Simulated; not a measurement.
Reactions of `BC([SiH3])[SiH2]F`.

Computed with an electronic-structure code on PBE0-D4/def2-TZVP structures; ΔE is electronic, products minus reactants. CBS: MP2 limit from def2 TZ/QZ plus the TZ coupled-cluster correction, frozen cores. DFT in def2-TZVPP. B3LYP here is the variant with VWN-RPA as its local correlation; programs differ in this. For As, Se outer-core shells are correlated without core-valence functions, which leaves a few kJ/mol of doubt a bond. Scalar relativity is left out up to krypton. Each species was taken in one conformer, which may not be the lowest.

```json
{"reaction": "`BC([SiH3])[SiH2]F` + `C1[SiH2][AsH]1` → `[SiH3][As]1C[SiH2]1` + `BC[SiH2]F`", "B2PLYP (kJ/mol)": "-25", "B3LYP-D4 (kJ/mol)": "-25", "MP2/CBS(def2) (kJ/mol)": "-27", "PBE0-D4 (kJ/mol)": "-27"}
{"reaction": "`BC([SiH3])[SiH2]F` + `NC[SiH3]` → `F[SiH2]NC[SiH3]` + `BC[SiH3]`", "B2PLYP (kJ/mol)": "-51", "B3LYP-D4 (kJ/mol)": "-52", "MP2/CBS(def2) (kJ/mol)": "-45", "PBE0-D4 (kJ/mol)": "-44"}
{"reaction": "`BC([SiH3])[SiH2]F` + `OBCO` → `OCBO[SiH3]` + `BC[SiH2]F`", "B2PLYP (kJ/mol)": "-67", "B3LYP-D4 (kJ/mol)": "-62", "MP2/CBS(def2) (kJ/mol)": "-56", "PBE0-D4 (kJ/mol)": "-46"}
{"reaction": "`BC([SiH3])[SiH2]F` + `BN[SiH3]` → `BN([SiH3])[SiH2]F` + `BC[SiH3]`", "B2PLYP (kJ/mol)": "-39", "B3LYP-D4 (kJ/mol)": "-38", "MP2/CBS(def2) (kJ/mol)": "-37", "PBE0-D4 (kJ/mol)": "-31"}
{"reaction": "`BC([SiH3])[SiH2]F` + `OCO[SiH3]` → `BOCO[SiH3]` + `F[SiH2]C[SiH3]`", "B2PLYP (kJ/mol)": "-124", "B3LYP-D4 (kJ/mol)": "-123", "MP2/CBS(def2) (kJ/mol)": "-113", "PBE0-D4 (kJ/mol)": "-110"}
{"reaction": "`BC([SiH3])[SiH2]F` + `C#C[SiH2]O` → `BO[SiH2]C#C` + `F[SiH2]C[SiH3]`", "B2PLYP (kJ/mol)": "-113", "B3LYP-D4 (kJ/mol)": "-112", "MP2/CBS(def2) (kJ/mol)": "-102", "PBE0-D4 (kJ/mol)": "-99"}
{"reaction": "`BC([SiH3])[SiH2]F` + `C1C[SiH2]1` → `F[SiH2]C1C[SiH2]1` + `BC[SiH3]`", "B2PLYP (kJ/mol)": "-4", "B3LYP-D4 (kJ/mol)": "-3", "MP2/CBS(def2) (kJ/mol)": "-2", "PBE0-D4 (kJ/mol)": "0"}
{"reaction": "`BC([SiH3])[SiH2]F` + H₂Se → `F[SiH2][SeH]` + `BC[SiH3]`", "B2PLYP (kJ/mol)": "-49", "B3LYP-D4 (kJ/mol)": "-45", "MP2/CBS(def2) (kJ/mol)": "-46", "PBE0-D4 (kJ/mol)": "-45"}
{"reaction": "`BC([SiH3])[SiH2]F` + `OC(F)Cl` → `BOC(F)Cl` + `F[SiH2]C[SiH3]`", "B2PLYP (kJ/mol)": "-101", "B3LYP-D4 (kJ/mol)": "-98", "MP2/CBS(def2) (kJ/mol)": "-91", "PBE0-D4 (kJ/mol)": "-86"}
```

(1) Give the CCSD(T)/CBS values in the same order. (Best estimate.)

Largest T1 diagnostic: 0.014, for `BO[SiH2]C#C`.

## Answers

(1) Computed: -23, -45, -57, -37, -115, -104, -1, -43, -93 kJ/mol.

Wall times of runs on species here (3 to 13 atoms): PBE0-D4/def2-TZVPP single point (22 runs), 0.56 to 4.2 s each; B3LYP-D4/def2-TZVPP single point (22 runs), 0.81 to 7.5 s each; PBE0-D4/def2-TZVP relaxation (22 runs), 3.7 to 93 s each; CCSD(T)/def2-TZVPP single point (22 runs), 1.4 s to 4.4 min each; PBE0-D4/def2-TZVP vibrational analysis (17 runs), 4.5 s to 3.2 min each. They ran on 2 to 4 threads of various AMD EPYC, Arm Neoverse and Intel Xeon processors (where recorded). Some hosts were shared, and the program was a development build.
